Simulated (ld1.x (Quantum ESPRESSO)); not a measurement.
## Building the PAW potential for V (Z = 23) (PBEsol, scalar-relativistic).

```json
{"Element": "vanadium (V)", "Generator": "ld1.x (Quantum ESPRESSO) 7.5", "Type": "PAW", "Functional": "PBEsol", "Relativity": "scalar-relativistic", "Frozen core": "[Ne] 3s2", "Valence charge": "11", "Reference configuration": "3p6 3d3.5 4s1.5 4p0", "Partial waves": "4s (bound): rcut 2.55, rcutus 2.70 bohr; 4s channel at 0.05 Ry: rcut 2.55, rcutus 2.70 bohr; 3p (bound): rcut 1.50, rcutus 2.05 bohr; 4p (bound, empty): rcut 1.50, rcutus 2.05 bohr; 3d (bound): rcut 2.25, rcutus 2.45 bohr; 3d channel at 0.9 Ry: rcut 2.25, rcutus 2.45 bohr", "Local potential": "all-electron potential smoothed inside 2.00 bohr (lloc = -1)", "Core correction": "Bessel-smoothed model core inside 2.10 bohr", "Augmentation charge": "PSQ, inside the norm-conserving radii"}
```

All-electron outer shells of the reference configuration (PBEsol, scalar-relativistic, ld1.x):

```json
{"shell": "2p", "level (eV)": "-500.47", "outermost node (bohr)": "–", "outermost maximum (bohr)": "0.21"}
{"shell": "3s", "level (eV)": "-67.98", "outermost node (bohr)": "0.38", "outermost maximum (bohr)": "0.82"}
{"shell": "3p", "level (eV)": "-41.98", "outermost node (bohr)": "0.35", "outermost maximum (bohr)": "0.85"}
{"shell": "4s", "level (eV)": "-4.25", "outermost node (bohr)": "1.18", "outermost maximum (bohr)": "2.83"}
{"shell": "3d", "level (eV)": "-3.62", "outermost node (bohr)": "–", "outermost maximum (bohr)": "0.91"}
{"shell": "4p", "level (eV)": "-1.20", "outermost node (bohr)": "1.31", "outermost maximum (bohr)": "3.82"}
```

(1) Is a potential produced?

Answers

(1) No. ld1.x (Quantum ESPRESSO) 7.5 stopped with "find_q: problem finding q": no Bessel wave vectors were found for the pseudised augmentation function at its matching radius.

The calculation behind this lasted 0.16 s of wall time on one thread (processor not recorded).
